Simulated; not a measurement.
Reactions of C4H7Al, SMILES `C#[C][AlH][CH2]C`.

Isolated molecules relaxed with PBE0-D4/def2-TZVP; ΔE leaves out vibrations. CBS: MP2 limit from def2 TZ/QZ plus the TZ coupled-cluster correction, frozen cores. This one scheme is used for every species. Functionals use def2-TZVPP. Elements past krypton have def2 core potentials. For Br, Ge, I, Se outer-core shells are correlated without core-valence functions, which leaves a few kJ/mol of doubt a bond. Scalar relativity is left out up to krypton. One conformer a species, not always the lowest.

```csv
reaction,ωB97X-V (eV),PBE0-D4 (eV),B2PLYP (eV),CCSD(T)/CBS(def2) (eV)
`C#[C][AlH][CH2]C` + `B[CH2][AlH][CH3]` → `B[CH2][Al]([CH3])[CH3]` + `C#[C][AlH][CH3]`,-0.62,-0.66,-0.67,-0.66
`C#[C][AlH][CH2]C` + `CBS` → `C#[C][AlH][CH3]` + `CCBS`,-0.06,-0.06,-0.07,-0.07
`C#[C][AlH][CH2]C` + `O=C(O)[CH2][GeH3]` → `C#[C][AlH][GeH3]` + `CCCC(=O)O`,-0.13,-0.18,-0.11,-0.13
`C#[C][AlH][CH2]C` + ethanol → `C#COCC` + `C[CH2][AlH2]`,1.42,1.39,1.50,1.60
`C#[C][AlH][CH2]C` + H₂ → `C[CH2][AlH2]` + acetylene,0.48,0.51,0.51,0.54
`C#[C][AlH][CH2]C` + HBr → `C[CH2][AlH][Br]` + acetylene,-1.12,-1.12,-1.10,-1.13
`C#[C][AlH][CH2]C` + `CB(C)[SeH]` → `C[CH2][AlH][SeH]` + `C#CB(C)C`,-0.39,-0.44,-0.39,-0.37
`C#[C][AlH][CH2]C` + `BC[SiH2]F` → `C#[C][AlH][F]` + `BC[SiH2]CC`,-0.61,-0.63,-0.60,-0.64
`C#[C][AlH][CH2]C` + `CCOC=O` → `C[CH2][AlH][CH3]` + `C#CCOC=O`,0.68,0.62,0.69,0.72
`C#[C][AlH][CH2]C` + `[F][Ge]([F])([F])[I]` → `C[CH2][AlH][I]` + `C#[C][Ge]([F])([F])[F]`,-0.43,-0.42,-0.42,-0.49
```

Largest T1 diagnostic: 0.015, for `C#CCOC=O`.

Wall times of runs on species here (2 to 16 atoms): PBE0-D4/def2-TZVPP single point (28 runs), 0.05 to 4.9 s each on 2 to 4 threads, plus one NVIDIA H100 GPU for one of the runs; PBE0-D4/def2-TZVP vibrational analysis (19 runs), 0.15 s to 4.3 min each on 2 to 4 threads. They ran on various AMD EPYC, Arm Neoverse and Intel Xeon processors (where recorded). Some hosts and some GPUs were shared, and the program was a development build.
